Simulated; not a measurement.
The numbers below are computed, except where a source is named.
The iridium ion Ir4+, configuration [Kr] 4d10 4f14 5s1 5p6 5d5 6p1 (not the ground configuration).

Level of theory: scalar-relativistic Kohn-Sham, r2SCAN, spin-polarised, spherical densities, finite nucleus; open shells are filled with parallel spins first (spin-orbit coupling, left out, can overturn this in heavy ions); meta-GGA in the generalised Kohn-Sham scheme; Fermi nuclear charge, rms radius 5.4032 fm (a radial shooting solver on a logarithmic mesh with Libxc functionals).

Energy parts (eV):
total: -484863.20
kinetic: 538852.80
electron-nucleus: -1198887.95
Hartree: 184555.45
exchange-correlation: -9383.51

Orbitals (lengths in bohr, moments of r in powers of bohr; <r^-3> diverges for s and p1/2; r(max) is where P^2 peaks; r(90%) holds 90 % of the orbital's charge):
orbital  occ.  eigenvalue (eV)      <r>  r(90%)   r(max)  <r^-3>
1s up       1        -76257.55  0.01744  0.0318  0.01082       -
1s down     1        -76257.35  0.01744  0.0318  0.01082       -
2s up       1        -13415.94  0.07360   0.114  0.06228       -
2s down     1        -13415.19  0.07360   0.114  0.06228       -
2p up       3        -11661.65  0.06624   0.108  0.05138   23050
2p down     3        -11661.01  0.06624   0.108  0.05138   23050
3s up       1        -3192.643   0.1903   0.279   0.1755       -
3s down     1        -3192.451   0.1902   0.279   0.1755       -
3p up       3        -2677.355   0.1912   0.286   0.1744    5235
3p down     3        -2677.094   0.1912   0.286   0.1744    5234
3d up       5        -2108.810   0.1733   0.269   0.1422   657.2
3d down     5        -2108.278   0.1733   0.269   0.1423   657.1
4s up       1        -732.9753   0.4232   0.607   0.3972       -
4s down     1        -732.1102   0.4234   0.607   0.3974       -
4p up       3        -563.1844   0.4502   0.653   0.4172    1237
4p down     3        -562.3790   0.4501   0.652   0.4174    1236
4d up       5        -353.5397   0.4783   0.714   0.4262   135.0
4d down     5        -352.5477   0.4775   0.712   0.4264   135.2
4f up       7        -120.8741   0.5336   0.865   0.3960   25.00
4f down     7        -119.3969   0.5280   0.851   0.3958   25.30
5s up       1        -157.6723   0.9699    1.38   0.8898       -
5s down     0        -151.4079   0.9630    1.37   0.8843       -
5p up       3        -112.6427    1.102    1.59   0.9942   208.2
5p down     3        -105.8496    1.095    1.58   0.9882   213.1
5d up       5         -58.9862    1.414    2.09    1.217   15.61
5d down     0         -51.8780    1.415    2.11    1.206   15.75
5f up       0         -20.2049    2.786    4.22    2.377  0.7851
6s up       0         -46.4693    2.184    3.09    2.029       -
6s down     0         -40.2547    2.256    3.22    2.061       -
6p up       1         -35.1519    2.574    3.64    2.395   39.12
6d up       0         -21.9537    3.422    4.87    3.192   3.030

The highest occupied level is 6p up at -35.152 eV. The configuration is held as typed, so some empty levels lie below it. The electron density at the nucleus is 1.946e+06 e/bohr^3 (large components only). The density falls to 0.001 e/bohr^3 at r = 3.71 bohr. The spin density at the nucleus is 1246 e/bohr^3 (1s 5, 2s -3, 3s 4, 4s 12, 5s 1228).

Run on one thread of a shared host, so times are rough (Arm Neoverse N1): 0.36 s of CPU time, 0.36 s wall, 12 iterations on 2266 mesh points.
